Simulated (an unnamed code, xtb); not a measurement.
Breaking the Mg1–H2 bond in BrHMg (SMILES [MgH][Br]) (multiplicity 1 held, fragments rigid). Energies count from the point at 1.681 Å.
Geometry at that point (charge 0, multiplicity 1):
```xyz
3

Mg     0.00000     0.00000    -1.67668
H      0.00000     0.00000    -3.35774
Br     0.00000     0.00000     0.67080
```

```json
[
 {"level": "GFN2-xTB", "energy at R = 5.379 Å (kcal/mol)": "83.37", "cost": "-"},
 {"level": "R-HF/def2-SVPD", "energy at R = 5.379 Å (kcal/mol)": "135.47", "cost": "-"},
 {"level": "U-HF/def2-SVPD", "energy at R = 5.379 Å (kcal/mol)": "50.02", "cost": "-"},
 {"level": "R-MP2/def2-SVPD", "energy at R = 5.379 Å (kcal/mol)": "97.55", "cost": "-"},
 {"level": "U-MP2/def2-SVPD", "energy at R = 5.379 Å (kcal/mol)": "63.99", "cost": "-"},
 {"level": "R-SCS-MP2/def2-SVPD", "energy at R = 5.379 Å (kcal/mol)": "90.57", "cost": "-"},
 {"level": "U-SCS-MP2/def2-SVPD", "energy at R = 5.379 Å (kcal/mol)": "67.06", "cost": "-"},
 {"level": "R-CCSD/def2-SVPD", "energy at R = 5.379 Å (kcal/mol)": "71.68", "cost": "-"},
 {"level": "U-CCSD/def2-SVPD", "energy at R = 5.379 Å (kcal/mol)": "68.69", "cost": "-"},
 {"level": "R-CCSD(T)/def2-SVPD", "energy at R = 5.379 Å (kcal/mol)": "64.64", "cost": "-"},
 {"level": "U-CCSD(T)/def2-SVPD", "energy at R = 5.379 Å (kcal/mol)": "68.66", "cost": "-"},
 {"level": "R-CCSDT/def2-SVPD", "energy at R = 5.379 Å (kcal/mol)": "68.87", "cost": "-"},
 {"level": "R-CCSDT(Q)/def2-SVPD", "energy at R = 5.379 Å (kcal/mol)": "68.34", "cost": "-"},
 {"level": "CASSCF(2,2)/def2-SVPD", "energy at R = 5.379 Å (kcal/mol)": "60.21", "cost": "-"},
 {"level": "SC-NEVPT2 on CASSCF(2,2)/def2-SVPD", "energy at R = 5.379 Å (kcal/mol)": "64.84", "cost": "×1"},
 {"level": "FIC-NEVPT4(SD) on CASSCF(2,2)/def2-SVPD", "energy at R = 5.379 Å (kcal/mol)": "68.04", "cost": "×1"},
 {"level": "FIC-MRCISD on CASSCF(2,2)/def2-SVPD", "energy at R = 5.379 Å (kcal/mol)": "67.66", "cost": "-"},
 {"level": "FIC-MRCISD+Q on CASSCF(2,2)/def2-SVPD", "energy at R = 5.379 Å (kcal/mol)": "68.65", "cost": "×1"}
]
```

The rows run from 50.02 (U-HF/def2-SVPD) to 135.47 kcal/mol (R-HF/def2-SVPD). In def2-SVPD the value moves U-HF 50.02, U-MP2 63.99, U-CCSD 68.69, U-CCSD(T) 68.66, a shift of 18.64 from U-HF to U-CCSD(T). With the bond this far stretched, R-CCSD ends too high (71.68) and R-CCSD(T) too low (64.64), against 68.66 from U-CCSD(T) and 68.65 from FIC-MRCISD+Q: this is a failure of these methods on a closed-shell reference, and neither value is the bond's true energy.

R- and RO- levels are restricted; in cc, def2 and unpolarised 6-31G sets they are followed outwards from rest. Unrestricted levels (U-) break spin symmetry where that is lower. Active spaces are followed from a long bond inwards. Levels need not reach the same state.

Cores are frozen in the correlated methods. Filled d and f shells under p-block atoms count as core.

Doubts at one or more of the structures used: a restricted determinant that unrestricted orbitals would lower (R-HF/def2-SVPD, R-MP2/def2-SVPD, R-SCS-MP2/def2-SVPD, R-CCSD/def2-SVPD, R-CCSD(T)/def2-SVPD, R-CCSDT/def2-SVPD, R-CCSDT(Q)/def2-SVPD); a spin-contaminated determinant (U-HF/def2-SVPD, U-MP2/def2-SVPD, U-SCS-MP2/def2-SVPD, U-CCSD/def2-SVPD, U-CCSD(T)/def2-SVPD); other coupled-cluster roots lie near (R-CCSD/def2-SVPD, R-CCSD(T)/def2-SVPD, R-CCSDT/def2-SVPD, R-CCSDT(Q)/def2-SVPD); T1 above 0.05 (R-CCSD/def2-SVPD, R-CCSD(T)/def2-SVPD, R-CCSDT/def2-SVPD, R-CCSDT(Q)/def2-SVPD).

Run with the unnamed code (Gaussian orbitals); xtb for the GFN methods.  The GFN methods have no spin term and hold the electronic entropy of 300 K.

Costs are rough ratios of core time to SC-NEVPT2 on CASSCF(2,2)/def2-SVPD (about 3 s over the structures, on one shared machine); a dash marks a level with no comparable run of its own.

The unnamed code is a quantum-chemistry and plane-wave program.
